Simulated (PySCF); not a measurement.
Isomers of C7H9Cl.

All values: CAM-B3LYP/def2-SVPD (PySCF) at GFN2-xTB geometries, gas phase, one conformer each. Core orbitals are frozen in the response; Δα² is half the sum of the squared differences of the principal polarisabilities.

(1) Rank by dipole moment, highest first.
A. `[Cl:1][CH2:2][C:3]1=[CH:4][CH:5]=[CH:6][CH2:7][CH2:8]1` with Cl1–C2–C3–C4 -108°, C3–C4–C5–C6 14°, C5–C6–C7–C8 -31°, C6–C7–C8–C3 45°, C2–C3–C8–C7 152°
B. `[CH2:1]=[CH:2][C:3](=[CH2:4])/[C:5]([CH3:6])=[CH:7]\[Cl:8]` with C1–C2–C3–C4 -179°, C2–C3–C5–C6 94°
C. `[CH3:1][CH2:2][C:3]1=[CH:4][C:5]([Cl:6])=[CH:7][CH2:8]1` with C1–C2–C3–C4 108°

Results:

(1) C (2.58 D), A (2.18 D), B (1.83 D).

All values together:

```
            SMILES  μ (D)  HOMO (eV)  LUMO (eV)  α (Å³)  Δα (Å³)
     ClCC1=CC=CCC1   2.18      -7.62      -0.09   14.18     6.20
C[C@@H]1CC=CC=C1Cl   1.80      -7.50       0.05   13.82     5.49
   CCC1=CC(Cl)=CC1   2.58      -7.56       0.37   13.95     6.94
C=CC(=C)/C(C)=C\Cl   1.83      -8.12       0.12   14.69     2.69
```

Conformers: `[Cl:1][CH2:2][C:3]1=[CH:4][CH:5]=[CH:6][CH2:7][CH2:8]1` with Cl1–C2–C3–C4 -108°, C3–C4–C5–C6 14°, C5–C6–C7–C8 -31°, C6–C7–C8–C3 45°, C2–C3–C8–C7 152°; `[CH3:1][C@@H:2]1[CH2:3][CH:4]=[CH:5][CH:6]=[C:7]1[Cl:8]` with C1–C2–C3–C4 -79°, C2–C3–C4–C5 -29°, C4–C5–C6–C7 12°, C1–C2–C7–C6 90°; `[CH3:1][CH2:2][C:3]1=[CH:4][C:5]([Cl:6])=[CH:7][CH2:8]1` with C1–C2–C3–C4 108°; `[CH2:1]=[CH:2][C:3](=[CH2:4])/[C:5]([CH3:6])=[CH:7]\[Cl:8]` with C1–C2–C3–C4 -179°, C2–C3–C5–C6 94°.

Time and hardware: 4 timed runs behind this (TDDFT CAM-B3LYP/def2-SVPD; inputs of 17 atoms) took 53 to 91 s of wall time each, on one thread of Arm Neoverse N1 or Arm Neoverse V2 (where recorded). Some hosts were shared with other jobs, which can slow a run.
